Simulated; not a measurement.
# Nudged elastic band run: CH₇BrSi

Input file:

```yaml
crystal:
  periodic: [false, false, false]
  atoms:
    - { symbol: Si, position_ang: [-0.913369, -0.382877, -0.323382] }
    - { symbol: Br, position_ang: [0.273101, -1.360429, -1.940879] }
    - { symbol: H, position_ang: [-2.138988, -1.228561, -0.111233] }
    - { symbol: H, position_ang: [-1.319791, 0.970708, -0.837739] }
    - { symbol: C, position_ang: [0.122378, -0.267525, 1.213831] }
    - { symbol: H, position_ang: [1.424065, 1.144998, -1.46318] }
    - { symbol: H, position_ang: [1.542557, 1.849867, -1.136419] }
    - { symbol: H, position_ang: [-0.45982, 0.206244, 2.034974] }
    - { symbol: H, position_ang: [0.442468, -1.278466, 1.544547] }
    - { symbol: H, position_ang: [1.027598, 0.346141, 1.019479] }
basis:
  gaussian: { orbitals: def2-SVP }
hamiltonian:
  xc: lda
neb:
  order_check: false
  images: 3
  f_tol: 0.03
  max_iterations: 60
  climbing: true
  final_atoms:
    - { symbol: Si, position_ang: [-0.80969946, 0.56437566, -0.20919116] }
    - { symbol: Br, position_ang: [1.7174824, -1.61141382, -1.86144272] }
    - { symbol: H, position_ang: [-1.74328207, -0.45367705, -0.80656761] }
    - { symbol: H, position_ang: [-1.58795715, 1.801732, 0.15510609] }
    - { symbol: C, position_ang: [0.16266976, -0.12313832, 1.22308854] }
    - { symbol: H, position_ang: [1.01379807, -0.3396618, -1.72935323] }
    - { symbol: H, position_ang: [0.14523687, 0.97519843, -1.32319323] }
    - { symbol: H, position_ang: [-0.51642529, -0.50170041, 2.01568281] }
    - { symbol: H, position_ang: [0.79769903, -0.96477722, 0.86923877] }
    - { symbol: H, position_ang: [0.82067685, 0.65316252, 1.66663073] }
  initial_path:
    images:
      - { positions_ang: [[-0.913369, -0.382877, -0.323382], [0.273101, -1.360429, -1.940879], [-2.138988, -1.228561, -0.111233], [-1.319791, 0.970708, -0.837739], [0.122378, -0.267525, 1.213831], [1.424065, 1.144998, -1.46318], [1.542557, 1.849867, -1.136419], [-0.45982, 0.206244, 2.034974], [0.442468, -1.278466, 1.544547], [1.027598, 0.346141, 1.019479]] }
      - { positions_ang: [[-0.82998304, -0.13711482, -0.32554153], [0.37778873, -1.33826088, -2.10146567], [-1.99991511, -1.04349165, -0.18485251], [-1.32007789, 1.13386777, -0.89049025], [0.16112527, -0.18762492, 1.25740613], [1.33063423, 0.76981754, -1.51059984], [1.18952375, 1.40586736, -1.00506902], [-0.46531919, -0.13068199, 2.05521215], [0.72217803, -1.05593479, 1.37079049], [0.83424422, 0.58365638, 1.33460905]] }
      - { positions_ang: [[-0.74659708, 0.10864736, -0.32770106], [0.48247646, -1.31609276, -2.26205234], [-1.86084222, -0.8584223, -0.25847203], [-1.32036477, 1.29702755, -0.94324151], [0.19987253, -0.10772484, 1.30098126], [1.23720346, 0.39463707, -1.55801967], [0.8364905, 0.96186772, -0.87371903], [-0.47081839, -0.46760797, 2.0754503], [1.00188806, -0.83340359, 1.19703398], [0.64089043, 0.82117175, 1.6497391]] }
      - { positions_ang: [[-0.77814827, 0.33651151, -0.26844611], [1.09997943, -1.46375329, -2.06174753], [-1.80206215, -0.65604967, -0.53251982], [-1.45416096, 1.54937977, -0.39406771], [0.18127115, -0.11543158, 1.2620349], [1.12550076, 0.02748764, -1.64368645], [0.49086369, 0.96853308, -1.09845613], [-0.49362184, -0.48465419, 2.04556655], [0.89979354, -0.8990904, 1.03313637], [0.73078364, 0.73716713, 1.65818492]] }
      - { positions_ang: [[-0.80969946, 0.56437566, -0.20919116], [1.7174824, -1.61141382, -1.86144272], [-1.74328207, -0.45367705, -0.80656761], [-1.58795715, 1.801732, 0.15510609], [0.16266976, -0.12313832, 1.22308854], [1.01379807, -0.3396618, -1.72935323], [0.14523687, 0.97519843, -1.32319323], [-0.51642529, -0.50170041, 2.01568281], [0.79769903, -0.96477722, 0.86923877], [0.82067685, 0.65316252, 1.66663073]] }
```

Launched with:

```bash
$ dft run input.yaml --threads 2 --pin off --max-ram 3072MiB --backend cpu --events-out ev --progress --plain --runs-dir out
```

Output, in part (warnings, iteration lines, the closing report on the highest movable image, with atoms numbered from 0):

```
NEB end point (image 0): max|allowed force component| = 2.349e-2 eV/Å (the criterion of neb.relax_end_points is 1.000e-2)
NEB end point (image 4): max|allowed force component| = 1.027e-2 eV/Å (the criterion of neb.relax_end_points is 1.000e-2)
NEB iter   1: max|band force component| = 3.387e0 eV/Å  barrier→ = 1.9072 eV  barrier← = 1.3377 eV  Δτ_max = 0.2000 Å  (126 SCF iters)
NEB iter   2: max|band force component| = 1.000e0 eV/Å  barrier→ = 1.2865 eV  barrier← = 0.7170 eV  Δτ_max = 0.2000 Å  (88 SCF iters)
NEB iter   3: max|band force component| = 9.071e-1 eV/Å  barrier→ = 1.2027 eV  barrier← = 0.6331 eV  CI = image 2  Δτ_max = 0.2000 Å  (78 SCF iters)
NEB iter   4: max|band force component| = 8.974e-1 eV/Å  barrier→ = 1.6843 eV  barrier← = 1.1147 eV  CI = image 2  Δτ_max = 0.1937 Å  (84 SCF iters)
NEB iter   5: max|band force component| = 6.729e-1 eV/Å  barrier→ = 1.7655 eV  barrier← = 1.1959 eV  CI = image 2  Δτ_max = 0.2000 Å  (85 SCF iters)
NEB iter   6: max|band force component| = 6.111e-1 eV/Å  barrier→ = 1.7457 eV  barrier← = 1.1761 eV  CI = image 2  Δτ_max = 0.1978 Å  (79 SCF iters)
NEB iter   7: max|band force component| = 5.672e-1 eV/Å  barrier→ = 1.7355 eV  barrier← = 1.1660 eV  CI = image 2  Δτ_max = 0.1272 Å  (81 SCF iters)
NEB iter   8: max|band force component| = 7.982e-2 eV/Å  barrier→ = 1.7313 eV  barrier← = 1.1618 eV  CI = image 2  Δτ_max = 0.0949 Å  (79 SCF iters)
NEB iter   9: max|band force component| = 4.952e-2 eV/Å  barrier→ = 1.7293 eV  barrier← = 1.1598 eV  CI = image 2  Δτ_max = 0.0572 Å  (78 SCF iters)
NEB iter  10: max|band force component| = 5.187e-2 eV/Å  barrier→ = 1.7281 eV  barrier← = 1.1585 eV  CI = image 2  Δτ_max = 0.0286 Å  (79 SCF iters)
NEB iter  11: max|band force component| = 4.532e-2 eV/Å  barrier→ = 1.7271 eV  barrier← = 1.1576 eV  CI = image 2  Δτ_max = 0.0572 Å  (79 SCF iters)
NEB iter  12: max|band force component| = 4.510e-2 eV/Å  barrier→ = 1.7252 eV  barrier← = 1.1557 eV  CI = image 2  Δτ_max = 0.0572 Å  (78 SCF iters)
NEB iter  13: max|band force component| = 4.632e-2 eV/Å  barrier→ = 1.7234 eV  barrier← = 1.1539 eV  CI = image 2  Δτ_max = 0.0572 Å  (78 SCF iters)
NEB iter  14: max|band force component| = 6.633e-2 eV/Å  barrier→ = 1.7218 eV  barrier← = 1.1523 eV  CI = image 2  Δτ_max = 0.0286 Å  (78 SCF iters)
NEB iter  15: max|band force component| = 6.513e-2 eV/Å  barrier→ = 1.7209 eV  barrier← = 1.1514 eV  CI = image 2  Δτ_max = 0.0286 Å  (79 SCF iters)
NEB iter  16: max|band force component| = 5.354e-2 eV/Å  barrier→ = 1.7201 eV  barrier← = 1.1506 eV  CI = image 2  Δτ_max = 0.0286 Å  (79 SCF iters)
NEB iter  17: max|band force component| = 4.667e-2 eV/Å  barrier→ = 1.7193 eV  barrier← = 1.1498 eV  CI = image 2  Δτ_max = 0.0286 Å  (79 SCF iters)
NEB iter  18: max|band force component| = 4.443e-2 eV/Å  barrier→ = 1.7185 eV  barrier← = 1.1490 eV  CI = image 2  Δτ_max = 0.0573 Å  (79 SCF iters)
NEB iter  19: max|band force component| = 4.936e-2 eV/Å  barrier→ = 1.7169 eV  barrier← = 1.1474 eV  CI = image 2  Δτ_max = 0.0573 Å  (78 SCF iters)
NEB iter  20: max|band force component| = 5.078e-2 eV/Å  barrier→ = 1.7154 eV  barrier← = 1.1458 eV  CI = image 2  Δτ_max = 0.1135 Å  (77 SCF iters)
NEB iter  21: max|band force component| = 4.176e-2 eV/Å  barrier→ = 1.7131 eV  barrier← = 1.1435 eV  CI = image 2  Δτ_max = 0.0874 Å  (78 SCF iters)
NEB iter  22: max|band force component| = 7.357e-2 eV/Å  barrier→ = 1.7119 eV  barrier← = 1.1423 eV  CI = image 2  Δτ_max = 0.0437 Å  (78 SCF iters)
NEB iter  23: max|band force component| = 6.468e-2 eV/Å  barrier→ = 1.7091 eV  barrier← = 1.1396 eV  CI = image 2  Δτ_max = 0.0404 Å  (81 SCF iters)
NEB iter  24: max|band force component| = 6.117e-2 eV/Å  barrier→ = 1.7082 eV  barrier← = 1.1386 eV  CI = image 2  Δτ_max = 0.0296 Å  (81 SCF iters)
NEB iter  25: max|band force component| = 5.030e-2 eV/Å  barrier→ = 1.7073 eV  barrier← = 1.1378 eV  CI = image 2  Δτ_max = 0.0270 Å  (81 SCF iters)
NEB iter  26: max|band force component| = 3.748e-2 eV/Å  barrier→ = 1.7067 eV  barrier← = 1.1371 eV  CI = image 2  Δτ_max = 0.0232 Å  (80 SCF iters)
NEB iter  27: max|band force component| = 2.272e-2 eV/Å  barrier→ = 1.7062 eV  barrier← = 1.1367 eV  CI = image 2  Δτ_max = 0.0190 Å  (82 SCF iters)
NEB iter  28: max|band force component| = 1.843e-2 eV/Å  barrier→ = 1.7059 eV  barrier← = 1.1364 eV  CI = image 2  Δτ_max = 0.0437 Å  (80 SCF iters)
NEB iter  29: max|band force component| = 6.193e-2 eV/Å  barrier→ = 1.7057 eV  barrier← = 1.1361 eV  CI = image 2  Δτ_max = 0.0437 Å  (27 SCF iters)
NEB iter  30: max|band force component| = 7.081e-2 eV/Å  barrier→ = 1.7071 eV  barrier← = 1.1376 eV  CI = image 2  Δτ_max = 0.0219 Å  (81 SCF iters)
NEB iter  31: max|band force component| = 2.752e-2 eV/Å  barrier→ = 1.7057 eV  barrier← = 1.1362 eV  CI = image 2  Δτ_max = 0.0000 Å  (162 SCF iters)
Total energy: -78921.64929221 eV, -2900.3171164733 hartree
Atom 0 at    -0.621665     0.101064    -0.358109 Å, force    -0.000752     0.019951    -0.014824 eV/Å
Atom 1 at     1.178119    -1.385324    -1.594647 Å, force     0.007163    -0.019999     0.002704 eV/Å
Atom 2 at    -1.630550    -0.850984    -0.928529 Å, force    -0.002067    -0.000030     0.007256 eV/Å
Atom 3 at    -1.399997     1.404084    -0.223651 Å, force    -0.007696    -0.006783     0.010999 eV/Å
Atom 4 at     0.216646    -0.199434     1.265794 Å, force    -0.000143    -0.001456    -0.011818 eV/Å
Atom 5 at     0.749481     0.462987    -1.569443 Å, force     0.007422    -0.002603    -0.005808 eV/Å
Atom 6 at     0.294246     1.231257    -1.355753 Å, force    -0.002948     0.013072     0.004691 eV/Å
Atom 7 at    -0.400292     0.197820     2.100413 Å, force     0.000055    -0.003638     0.000622 eV/Å
Atom 8 at     0.416209    -1.282424     1.392662 Å, force     0.000665    -0.001286     0.004161 eV/Å
Atom 9 at     1.198002     0.321053     1.271263 Å, force    -0.001698     0.002772     0.002016 eV/Å
Dipole moment:    -0.228298     0.398309     0.371079 e Å
```

The forces met the threshold. The band force fell under the threshold earlier too, but the program's further tests of the path sent the band on. Neighbouring images differ by up to 1.4 eV, so the band resolves the path poorly. Another band between the same ends (7 images) ends at a top of the same energy, where a vibrational analysis finds 1 clearly imaginary mode. So few images can step over the top or miss a turn of the path. The orbitals stay closed-shell, which can raise the energy where a bond breaks towards radicals; this wasn't checked here.

Final band (atoms are numbered from 1 in the order of the input):

```json
{"image": "0", "path coordinate (Å)": "0.00", "energy (eV)": "0.00", "Si1–Br2 (Å)": "2.23", "H6–H7 (Å)": "0.79", "Si1–H7 (Å)": "3.42"}
{"image": "1", "path coordinate (Å)": "1.30", "energy (eV)": "0.35", "Si1–Br2 (Å)": "2.26", "H6–H7 (Å)": "0.79", "Si1–H7 (Å)": "2.58"}
{"image": "2", "path coordinate (Å)": "2.61", "energy (eV)": "1.71", "Si1–Br2 (Å)": "2.64", "H6–H7 (Å)": "0.92", "Si1–H7 (Å)": "1.76"}
{"image": "3", "path coordinate (Å)": "3.70", "energy (eV)": "0.66", "Si1–Br2 (Å)": "3.40", "H6–H7 (Å)": "1.50", "Si1–H7 (Å)": "1.53"}
{"image": "4", "path coordinate (Å)": "4.78", "energy (eV)": "0.57", "Si1–Br2 (Å)": "3.72", "H6–H7 (Å)": "1.63", "Si1–H7 (Å)": "1.52"}
```

Run time: 48 s on 2 threads of Intel(R) Xeon(R) 6975P-C (Granite Rapids), with other jobs on the host, peak memory 0.16 GiB.
